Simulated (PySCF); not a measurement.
C₅H₁₃O₂P.
Numbering: `[CH3:1][CH2:2][P@:3]([CH3:4])(=[O:5])[CH2:6][O:7][CH3:8]` (hydrogens: H9, H10, H11 on C1; H12, H13 on C2; H14, H15, H16 on C4; H17, H18 on C6; H19, H20, H21 on C8)

Computed with PySCF at PBE0/pcSseg-1, non-relativistic, on one gas-phase PBE0-D3(BJ)/def2-SVP geometry that isn't relaxed in the solvent. The solvent is an IEF-PCM continuum (Bondi radii, 1.10 Å for H, scaled by 1.2). Specific hydrogen bonds and non-electrostatic terms are outside this model.

Gas phase at PBE0/pcSseg-1: HOMO -7.34 eV, LUMO 1.01 eV, dipole 4.11 D.

Q: What does the continuum do to the energy, the frontier levels and the dipole at PBE0/pcSseg-1 in chloroform?

A: 
```json
{"solvent": "chloroform", "ε": "4.711", "E(solvent) − E(gas) (kJ/mol)": "-31.19", "polarisation term (kJ/mol)": "-34.86", "distortion of the solute (kJ/mol)": "3.67", "HOMO (eV)": "-7.58", "LUMO (eV)": "1.25", "dipole (D)": "4.90"}
```

The polarisation term is half the interaction of the solute with the surface charges that it induces; the rest is the cost of distorting the solute's density. The sum is the electrostatic part of solvation alone.

Q: Which radius a makes the point-dipole formula ΔE = −[(ε − 1)/(2ε + 1)]·μ²/a³ give the value in chloroform, with the gas-phase dipole?

A: μ = 1.617 au and |ΔE| = 0.01188 Eh give a = 2.26 Å; the farthest nucleus lies 3.58 Å from the centroid of the nuclei, so such a sphere wouldn't even hold the nuclei. The formula assumes a rigid point dipole at the centre of a sphere.

Q: Which Mulliken charges (PBE0/pcSseg-1) respond most in chloroform (means over atoms taken as equivalent)?

A: 
```json
{"atoms": "O5", "environment": "phosphoryl oxygen", "gas (e)": "-0.622", "solvent (e)": "-0.686", "change": "-0.064"}
{"atoms": "O7", "environment": "ether oxygen", "gas (e)": "-0.522", "solvent (e)": "-0.533", "change": "-0.011"}
{"atoms": "H12", "environment": "methylene hydrogen", "gas (e)": "+0.156", "solvent (e)": "+0.166", "change": "+0.010"}
{"atoms": "H17", "environment": "methylene hydrogen", "gas (e)": "+0.139", "solvent (e)": "+0.149", "change": "+0.010"}
{"atoms": "C8", "environment": "methoxy carbon", "gas (e)": "-0.029", "solvent (e)": "-0.039", "change": "-0.010"}
{"atoms": "H18", "environment": "methylene hydrogen", "gas (e)": "+0.140", "solvent (e)": "+0.149", "change": "+0.009"}
```

Q: How do the nuclear quadrupole coupling constants eQVzz/h respond in chloroform?

A: 
| nucleus | Q (barn) | gas (MHz) | solvent (MHz) | η gas | η solvent |
| --- | --- | --- | --- | --- | --- |
| 17O at O5 | -0.0256 | -5.82 | -5.76 | 0.07 | 0.06 |
| 17O at O7 | -0.0256 | -12.24 | -12.22 | 1.00 | 0.99 |

Hardware: one thread of an Arm Neoverse V1 (shared host). Cost: 38 s, 1.3 GiB resident at most. This is the whole shielding run at PBE0/pcSseg-1 in chloroform, SCF included.

The values belong to the conformer `[CH3:1][CH2:2][P@:3]([CH3:4])(=[O:5])[CH2:6][O:7][CH3:8]`: C1–C2–P3–C4 175°, C2–P3–C6–O7 -54°, P3–C6–O7–C8 -179°.
